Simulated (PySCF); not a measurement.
Job file and geometry (Å, from GFN2-xTB) of an NMR shielding run on `C=C1[CH2][GeH2][O][SiH2][SiH2]1`, C$_{3}$H$_{10}$GeOSi$_{2}$, GIAO PBE0/pcSseg-1 NMR shielding, non-relativistic, gas phase (PySCF 2.14.0, density-fitted response routines); density fitting, a coarse starting grid and PySCF grid level 2 are the driver's defaults:

```
$ OMP_NUM_THREADS=1 python probes_run.py task.json out

{"job": {"kind": "nmr", "xc": "PBE0", "basis": "pcSseg-1"}, "charge": 0, "multiplicity": 1}
C     -1.633631    -1.311031     1.040244
C     -1.003766    -0.687633     0.050555
C      0.108892    -1.360603    -0.693441
Ge     1.872228    -0.749269     0.008260
O      1.846702     1.003097    -0.002846
Si     0.727234     2.192341    -0.023344
Si    -1.301143     1.135799    -0.387599
H     -1.402778    -2.329231     1.321968
H     -2.423745    -0.832558     1.594200
H      0.068822    -1.115727    -1.757992
H      0.048585    -2.446008    -0.594245
H      3.088674    -1.065331    -0.834767
H      2.125395    -1.113808     1.455182
H      1.190927     3.082236    -1.093511
H      0.864900     2.875117     1.269091
H     -1.753909     1.139819    -1.793139
H     -2.430386     1.594821     0.431474
```

Q: Write the output of this run.

A: 
```
coarse grid: 65680 points
cycle   1  E = -2850.3975869212  dE =  7.086e-02  |g| = 1.210e+00  |ddm| = 3.933e+00
cycle   2  E = -2849.9960139194  dE =  4.016e-01  |g| = 1.843e+00  |ddm| = 2.304e+00
cycle   3  E = -2850.5612687951  dE = -5.653e-01  |g| = 3.359e-01  |ddm| = 1.858e+00
cycle   4  E = -2850.5804426298  dE = -1.917e-02  |g| = 8.701e-02  |ddm| = 3.136e-01
cycle   5  E = -2850.5814723179  dE = -1.030e-03  |g| = 1.367e-02  |ddm| = 7.633e-02
cycle   6  E = -2850.5815157559  dE = -4.344e-05  |g| = 6.024e-03  |ddm| = 2.103e-02
cycle   7  E = -2850.5815234411  dE = -7.685e-06  |g| = 1.827e-03  |ddm| = 6.344e-03
final grid: 135448 points
cycle   8  E = -2850.5815008216  dE =  1.803e-06  |g| = 3.238e-03  |ddm| = 4.965e-03
cycle   9  E = -2850.5814941918  dE =  6.630e-06  |g| = 5.984e-03  |ddm| = 8.028e-03
cycle  10  E = -2850.5815035655  dE = -9.374e-06  |g| = 1.762e-04  |ddm| = 5.187e-03
cycle  11  E = -2850.5815035722  dE = -6.652e-09  |g| = 3.379e-05  |ddm| = 2.035e-04
cycle  12  E = -2850.5815035723  dE = -1.510e-10  |g| = 7.451e-06  |ddm| = 3.096e-05
converged SCF energy = -2850.5815035723

GIAO shielding tensors (ppm)
atom      isotropic    diamagn.    paramagn.     s11        s22        s33       span
  0 C       52.782     252.317    -199.534    -61.084     76.794    142.637    203.722
  1 C       38.828     263.245    -224.417    -76.757     17.441    175.801    252.559
  2 C      153.894     252.019     -98.125    136.267    149.794    175.621     39.354
  3 Ge    1332.147    2755.753   -1423.607   1233.304   1304.115   1459.022    225.718
  4 O      345.941     403.437     -57.496    234.671    385.600    417.553    182.883
  5 Si     370.995     879.269    -508.273    307.699    339.460    465.827    158.128
  6 Si     424.449     882.572    -458.123    376.267    425.168    471.911     95.645
  7 H       25.640      31.463      -5.824     21.541     25.004     30.375      8.834
  8 H       25.781      31.342      -5.561     22.606     24.264     30.474      7.868
  9 H       29.259      31.665      -2.406     25.771     27.994     34.011      8.240
 10 H       29.541      31.796      -2.254     25.452     27.504     35.668     10.215
 11 H       26.263      28.342      -2.078     19.448     21.341     38.002     18.554
 12 H       26.575      29.348      -2.773     20.334     21.979     37.412     17.078
 13 H       25.938      28.412      -2.474     22.173     24.195     31.447      9.274
 14 H       25.916      28.826      -2.910     22.143     24.053     31.552      9.408
 15 H       27.298      29.782      -2.484     24.419     25.128     32.347      7.928
 16 H       27.645      30.390      -2.744     24.326     25.723     32.887      8.561
```

Relativistic effects, spin–orbit coupling among them, are left out; they matter for Ge and for the light atoms bonded to it.

Size and cost of the density-fitted run: 207 basis functions, 73 s wall time on 1 thread of an Arm Neoverse N1, shared host; peak memory 1 GiB.
